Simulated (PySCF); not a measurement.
The PySCF input:
```python
from pyscf import gto, scf, dft

mol = gto.Mole()
mol.atom = '''
    C     1.308612   -0.668082    0.052672
    C    -0.002269   -0.005917   -0.173843
    C    -1.270293   -0.627103    0.294917
    O     0.060232    1.371573   -0.290969
    H     1.538362   -0.772410    1.120951
    H     1.312213   -1.666400   -0.383086
    H     2.095429   -0.073487   -0.403560
    H    -2.131528   -0.199102   -0.221686
    H    -1.429941   -0.487379    1.374245
    H    -1.249572   -1.697379    0.103190
    H    -0.833119    1.730179   -0.304772
'''
mol.basis = 'sto-3g'
mol.charge = 0
mol.spin = 1
mol.verbose = 4
mol.build()

mf = dft.UKS(mol)
mf.xc = 'wb97x'
mf.kernel()
```

Question: Give the total energy at the level WB97X/STO-3G (PySCF).

Answer: -191.203484 Ha

Question: What is the computed Mulliken (on the basis functions themselves) charges in atom order (WB97X/STO-3G)?

Answer: C1 -0.24, C2 0.06, C3 -0.25, O4 -0.25, H5 0.07, H6 0.08, H7 0.09, H8 0.07, H9 0.07, H10 0.08, H11 0.22

Question: What HOMO energy does WB97X/STO-3G give?

Answer: -4.08 eV

Question: What is the computed nuclear repulsion energy (WB97X/STO-3G)?

Answer: 125.8715 Eh

Question: Estimate the <S^2> that WB97X/STO-3G returns for this input.

Answer: 0.753

Question: Predict the dipole moment from WB97X/STO-3G.

Answer: 1.29 D

These values belong to the state on which the SCF converged, which isn't shown to be the lowest.
